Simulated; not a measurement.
Consider the ligand exchange at the Si–C bond: `CC([SiH3])Cl` + `CC=N` → `C/C=N\[SiH3]` + `CCCl`.

Program: an electronic-structure code. Geometries: PBE0-D4/def2-TZVP. ΔE: electronic, gas phase. CCSD(T)/CBS adds triple-zeta CCSD(T) − MP2 to the extrapolated MP2 energy (def2 sets, frozen cores). Functionals use def2-TZVPP. B3LYP here is the variant with VWN-RPA as its local correlation; programs differ in this. One conformer a species, not always the lowest.

CCSD(T)/CBS gives -9.9 kcal/mol.

(1) Another level gave -11.5 kcal/mol. Which?
A. B3LYP-D4/def2-TZVPP
B. HF/def2-TZVPP
C. RPA@PBE/def2-TZVPP
D. ωB97M-V/def2-TZVPP

Largest T1 diagnostic among the species: 0.013.

Answers

(1) A. B3LYP-D4 -11.5, ωB97M-V -10.1, RPA@PBE/def2-TZVPP -9.1, HF/def2-TZVPP -13.9 kcal/mol.

From BLYP to BHLYP (50 % exact exchange), in def2-TZVPP and without D4, ΔE moves by −0.8 kcal/mol. At CCSD(T), def2-SVP lies +1.9 kcal/mol from the extrapolated value and def2-TZVPP +0.2 kcal/mol. In def2-TZVPP, CCSD(T) changes the Hartree–Fock value by +4.1 kcal/mol (the triples alone add +0.4 kcal/mol) and MP2 changes it by +3.5 kcal/mol.

CCSD(T)/CBS has its own doubt, a few kJ/mol and more with outer-core shells, so smaller differences from it don't rank the levels.

Wall times of runs on species here (8 to 11 atoms): CCSD(T)/def2-SVP single point (4 runs), 0.8 to 3.5 s each; PBE0-D4/def2-TZVP vibrational analysis (4 runs), 29 s to 2.7 min each. They ran on 2 to 4 threads of Arm Neoverse V1 or Intel Xeon at 2.8 GHz (where recorded). Some hosts were shared, so the times are rough. The program was a development build.
